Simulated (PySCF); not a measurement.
C2H7BrSn (SMILES C[CH2][SnH2][Br]), singlet, geometry from GFN2-xTB (such geometries of metal compounds can be far from the true shape) (core potentials on Sn).

PySCF was given this input:
```python
from pyscf import gto, scf, dft

mol = gto.M(
    atom='''
Sn   -0.04236048    0.86331124    0.03605289
Br    1.24913561   -1.24879698   -0.01102241
C    -2.10121783    0.38738641   -0.58136086
C    -2.75176026   -0.63237237    0.32488543
H     0.15184149    1.42193936    1.64164727
H     0.83972301    1.92787347   -0.97620057
H    -2.65935684    1.32000996   -0.58920666
H    -2.03663653    0.01882178   -1.60400349
H    -3.76106630   -0.84066326   -0.02773645
H    -2.82127297   -0.26662397    1.34770201
H    -2.19708575   -1.56910893    0.32979072
''',
    basis='def2-sv(p)',
    ecp={'Sn': 'def2-sv(p)'},
    verbose=4,
    max_memory=1800,
)

mf = dft.RKS(mol)
mf.xc = 'r2scan'
mf = mf.density_fit(auxbasis='def2-universal-jkfit')
mf.kernel()
```

**Question.** Estimate the Mulliken (on the basis functions themselves) charges in atom order that DF-R2SCAN/def2-SV(P) in PySCF returns for this input.

**Answer.** Sn1 0.49, Br2 -0.33, C3 -0.48, C4 -0.33, H5 -0.04, H6 -0.04, H7 0.15, H8 0.16, H9 0.13, H10 0.14, H11 0.15

**Question.** Give the HOMO energy at the level DF-R2SCAN/def2-SV(P).

**Answer.** -6.76 eV

**Question.** Give the number of basis functions at the level DF-R2SCAN/def2-SV(P).

**Answer.** 100

**Question.** Predict the HOMO-LUMO gap from DF-R2SCAN/def2-SV(P).

**Answer.** 5.74 eV
